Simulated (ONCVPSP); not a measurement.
## Before and after: ONCV potential for Ac (Z = 89)

* Element: Ac
* Generator: ONCVPSP 4.0.1
* Type: optimised norm-conserving Vanderbilt (ONCV)
* Functional: PBE
* Relativity: scalar-relativistic
* Frozen core: [Xe] 4f14 5d10
* Valence charge: 11
* Reference configuration: 6s2 6p6 6d1 7s1.5 7p0.5
* Partial waves: 6s+7s: rc 2.50 bohr, ncon 4, nbas 8, qcut 4.3 1/bohr, 2 projectors; 6p+7p: rc 3.00 bohr, ncon 3, nbas 8, qcut 4.1 1/bohr, 2 projectors; 6d: rc 3.65 bohr, ncon 3, nbas 8, qcut 5.2 1/bohr, 2 projectors, debl 2.4 Ha; f scattering state at 0.23 Ha: rc 3.15 bohr, ncon 5, nbas 8, qcut 3.1 1/bohr, 1 projector
* Local potential: polynomial inside 1.95 bohr (lpopt 5, dvloc0 0 Ha)
* Core correction: Teter function, fcfact 3.5, rcfact 1.65

In the f channel the program set the typed energies aside and used -0.021 Ha.

Change: s: qcut 4.9; p: qcut 4.7; d: qcut 6; f: qcut 3.6.

Cutoffs: the cutoffs (Ha) at which the residual kinetic energy of the hardest occupied pseudo-wave falls to 1 and 0.1 mHa per electron; they do not see the model core or the augmentation charge, which bear on the density cutoff. Errors are all-electron minus pseudo energies relative to the spin-unpolarised reference configuration.

Q: What does the change do?

A: The potential gets harder (7.1 Ha and 9.0 Ha → 8.4 Ha and 10 Ha); the errors of the 4 common tests hardly move; neither file shows a bound ghost.

| quantity | base | changed |
| --- | --- | --- |
| cutoff, loose | 7.1 Ha | 8.4 Ha |
| cutoff, tight | 9.0 Ha | 10 Ha |
| loose cutoff by channel | s 7.1 Ha, p 4.0 Ha, d 3.7 Ha | s 8.4 Ha, p 3.9 Ha, d 5.5 Ha |
| bound ghosts | none | none |
| GHOST(+) flags under 300 eV | s at 55.8 eV | s at 61.6 eV |
| error for 6s2 6p6 6d1 7s2 7p0, meV [ΔE -1.40 eV] | -0.7 | -0.7 |
| error for 6s2 6p6 6d1 7s1 7p0, meV [ΔE 4.86 eV] | -3.3 | -3.3 |
| error for 6s2 6p6 6d1 7s0 7p0, meV [ΔE 16.11 eV] | -30 | -29 |
| error for 6s2 6p6 6d1 7s1 7p1, meV [ΔE 1.44 eV] | -1.2 | -1.2 |
| s: phases at 2.54 bohr within 0.05 rad from the reference energy up to (Ha; the scan ends near 5) | 1.8 | 2.1 |
| p: phases at 3.04 bohr within 0.05 rad from the reference energy up to (Ha; the scan ends near 5) | 2.1 | 2.4 |
| d: phases at 3.71 bohr within 0.05 rad from the reference energy up to (Ha; the scan ends near 5) | 0.8 | 0.8 |
| f: phases at 3.19 bohr within 0.05 rad from the reference energy up to (Ha; the scan ends near 5) | 0.2 | 0.2 |
| rms error of d²Exc/dni dnj with the model core, mHa | 1.62 | 1.61 |

Base: The cutoffs count occupied waves only; projector 1 of the f channel, the hardest unoccupied one, needs 26 Ha at the loose tolerance. Changed file: The cutoffs count occupied waves only; projector 1 of the f channel, the hardest unoccupied one, needs 25 Ha at the loose tolerance.

Of two timed runs behind this, the shorter needed 5 s of wall time and the longer 5.1 s, on one thread (processor not recorded).
